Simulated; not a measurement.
No63+, configuration [Kr] 4d3.

Calculated with a radial shooting solver on a logarithmic mesh with Libxc functionals: Dirac Kohn-Sham, LDA (Slater exchange, Perdew-Wang correlation), spin-unpolarised, spherical densities, point nucleus; open shells fill j = l - 1/2 first.

Energy parts (hartree):
part                       energy
total                 -33488.9407
kinetic                45142.7290
electron-nucleus      -84057.2637
Hartree                 5833.5782
exchange-correlation    -407.9843

Orbitals (lengths in bohr, moments of r in powers of bohr):
1s1/2: occ. 2; eigenvalue (hartree) -5647.422; <r^4> 1.098e-07
2s1/2: occ. 2; eigenvalue (hartree) -1210.091; <r^4> 0.00001401
2p1/2: occ. 2; eigenvalue (hartree) -1174.770; <r^4> 7.747e-06
2p3/2: occ. 4; eigenvalue (hartree) -935.8664; <r^4> 0.00001787
3s1/2: occ. 2; eigenvalue (hartree) -412.7492; <r^4> 0.0004751
3p1/2: occ. 2; eigenvalue (hartree) -397.3275; <r^4> 0.0003933
3p3/2: occ. 4; eigenvalue (hartree) -339.1447; <r^4> 0.0007017
3d3/2: occ. 4; eigenvalue (hartree) -316.8058; <r^4> 0.0004242
3d5/2: occ. 6; eigenvalue (hartree) -305.7028; <r^4> 0.0004954
4s1/2: occ. 2; eigenvalue (hartree) -193.9487; <r^4> 0.006934
4p1/2: occ. 2; eigenvalue (hartree) -187.0368; <r^4> 0.006606
4p3/2: occ. 4; eigenvalue (hartree) -167.3759; <r^4> 0.01016
4d3/2: occ. 3; eigenvalue (hartree) -157.4379; <r^4> 0.008807
4d5/2: occ. 0; eigenvalue (hartree) -153.6329; <r^4> 0.009780
5s1/2: occ. 0; eigenvalue (hartree) -111.9311; <r^4> 0.05540
5p1/2: occ. 0; eigenvalue (hartree) -108.5569; <r^4> 0.05562
5p3/2: occ. 0; eigenvalue (hartree) -99.77417; <r^4> 0.07767

The highest occupied level is 4d3/2 at -4284.1 eV. Summed over all electrons, <r^2> = 1.189 bohr^2, which gives a Langevin (diamagnetic) susceptibility term of -0.942 x 10^-6 cm^3/mol. For comparison, the ionisation energy in NIST's Atomic Spectra Database is 4320 eV (theoretical). In exact Kohn-Sham theory the highest level is minus the ionisation energy, but local and semilocal functionals leave it too shallow, through self-interaction and a potential that decays too fast; potentials with the right tail come closer. The density falls to 0.001 e/bohr^3 at r = 0.73 bohr.

Beside tabulated values, note that spin-unpolarised runs miss the spin-polarisation part of the exchange energy of open shells.

The run behind this took 0.08 s of wall time on one thread (processor not recorded).
